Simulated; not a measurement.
Pd III, 44 electrons, occupied as [Ar] 3d10 4s2 4p4 4d8 4f2 (not the ground configuration).

Calculated with a radial shooting solver on a logarithmic mesh with Libxc functionals: scalar-relativistic Kohn-Sham, LDA (Slater exchange, Perdew-Wang correlation), spin-unpolarised, spherical densities, point nucleus.

Energy parts (eV):
part                       energy
total                 -136985.047
kinetic                142055.794
electron-nucleus      -329182.553
Hartree                 53872.795
exchange-correlation    -3731.083

Orbitals (lengths in bohr, moments of r in powers of bohr):
[
 {"orbital": "1s", "occ.": "2", "eigenvalue (eV)": "-24188.21", "<r^2>": "0.001374"},
 {"orbital": "2s", "occ.": "2", "eigenvalue (eV)": "-3575.032", "<r^2>": "0.02260"},
 {"orbital": "2p", "occ.": "6", "eigenvalue (eV)": "-3212.797", "<r^2>": "0.01778"},
 {"orbital": "3s", "occ.": "2", "eigenvalue (eV)": "-684.3560", "<r^2>": "0.1650"},
 {"orbital": "3p", "occ.": "6", "eigenvalue (eV)": "-565.2165", "<r^2>": "0.1668"},
 {"orbital": "3d", "occ.": "10", "eigenvalue (eV)": "-375.3254", "<r^2>": "0.1524"},
 {"orbital": "4s", "occ.": "2", "eigenvalue (eV)": "-130.6139", "<r^2>": "0.9708"},
 {"orbital": "4p", "occ.": "4", "eigenvalue (eV)": "-95.4874", "<r^2>": "1.153"},
 {"orbital": "4d", "occ.": "8", "eigenvalue (eV)": "-44.2253", "<r^2>": "1.808"},
 {"orbital": "4f", "occ.": "2", "eigenvalue (eV)": "-7.5309", "<r^2>": "19.93"},
 {"orbital": "5s", "occ.": "0", "eigenvalue (eV)": "-29.1685", "<r^2>": "5.966"},
 {"orbital": "5p", "occ.": "0", "eigenvalue (eV)": "-21.2533", "<r^2>": "8.216"}
]

The highest occupied level is 4f at -7.531 eV. The configuration is held as typed, so some empty levels lie below it. Summed over all electrons, <r^2> = 63.89 bohr^2, which gives a Langevin (diamagnetic) susceptibility term of -50.6 x 10^-6 cm^3/mol.

Run time: the run behind this took 0.11 s of wall time on one thread of Arm Neoverse V2. The host was shared, so the time is rough.
